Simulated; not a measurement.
Compare A (`O=C([SiH3])C=[Se]`) with its isomer B (`O[SiH]1C=C1[SeH]`).

Gas-phase electronic energies from the program, PBE0-D4/def2-TZVP geometries. CCSD(T)/CBS adds triple-zeta CCSD(T) − MP2 to the extrapolated MP2 energy (def2 sets, frozen cores). DFT in def2-TZVPP. B3LYP here is the variant with VWN-RPA as its local correlation; programs differ in this. For Se outer-core shells are correlated without core-valence functions, which leaves a few kJ/mol of doubt a bond. Scalar relativity is left out up to krypton. Each species was taken in one conformer, which may not be the lowest.

A:

Z-matrix (Å, degrees):
```
Si
C 1 1.942
H 1 1.482 2 104.4
H 1 1.484 2 111.0 3 -118.5
H 1 1.483 2 110.9 3 118.4
C 2 1.488 1 120.2 3 179.7
O 2 1.212 1 121.0 3 -0.4
Se 6 1.748 2 122.0 1 0.3
H 6 1.090 2 115.5 1 -179.8
```

B:

Z-matrix (Å, degrees):
```
Si
C 1 1.778
C 1 1.795 2 44.4
O 1 1.639 2 122.1 3 -105.0
H 1 1.480 2 124.1 3 103.2
H 2 1.083 1 157.0 3 175.4
Se 3 1.869 1 159.2 2 -174.4
H 4 0.958 1 116.7 2 -161.7
H 7 1.468 3 95.3 1 -8.7
```

Q: Which isomer does CCSD(T)/CBS put lower? Give the gap. (Best estimate.)

A: The calculation gave: B, by 28.0 kcal/mol.

Q: Give E(B) − E(A) in kcal/mol with PBE0-D4, CCSD(T)/def2-SVP, B3LYP, BLYP-D4, PBE-D4, r2SCAN-D4, B3LYP-D4. (Best estimate.)

A: The calculation gave: PBE0-D4 -30.7, CCSD(T)/def2-SVP -13.8, B3LYP -25.8, BLYP-D4 -21.0, PBE-D4 -26.1, r2SCAN-D4 -30.6, B3LYP-D4 -25.4. None reverses the order clearly.

Q: Does the order hold for the free energy at 298.15 K (harmonic terms from PBE0-D4)? (Estimate.)

A: the program gave: Yes: G(B) − G(A) = -25.9 kcal/mol, for one conformer each.

Largest T1 diagnostic: 0.015.

From r2SCAN to r2SCAN0 (25 % exact exchange), in def2-TZVPP and without D4, E(B) − E(A) moves by −3.2 kcal/mol. Leaving LDA and LC-ωPBE aside and taking each functional with its dispersion term where it has one, the values, not all of them listed here, spread over 12.8 kcal/mol, from r2SCAN0-D4 to BLYP-D4. LDA lies −5.7 kcal/mol from PBE without D4.

Wall-clock times of runs on species here (9 atoms): BLYP-D4/def2-TZVPP single point (2 runs), 2.4 to 2.6 s each; LC-wPBE/def2-TZVPP single point (2 runs), 3 to 3.1 s each; B3LYP-D4/def2-TZVPP single point (2 runs), 5.5 to 6 s each; r2SCAN0-D4/def2-TZVPP single point (2 runs), 6 s each; PBE0-D4/def2-TZVP relaxation (2 runs), 24 to 44 s each; CCSD(T)/def2-TZVPP single point (2 runs), 2.9 to 3.6 min each. They ran on 4 threads of Arm Neoverse V1. The hosts were shared, and the program was a development build.
